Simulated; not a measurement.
Input:

Input:
```yaml
crystal:
  periodic: [false, false, false]
  atoms:
    - {symbol: In, position_ang: [-0.00000000, -0.00000000, -1.59217154]}
    - {symbol: I, position_ang: [0.00000000, 0.00000000, 1.47200765]}
basis:
  gaussian:
    orbitals: def2-TZVPD
hamiltonian:
  xc: {name: HSE06}
total_charge: -1
magnetization: {spin_polarized: true, initial_magnetization: 1}
output: {forces: true}
```

Task: What final total energy does it print?

Result: -487.96124 Eh (HSE06/def2-TZVPD). The basis has 115 functions.
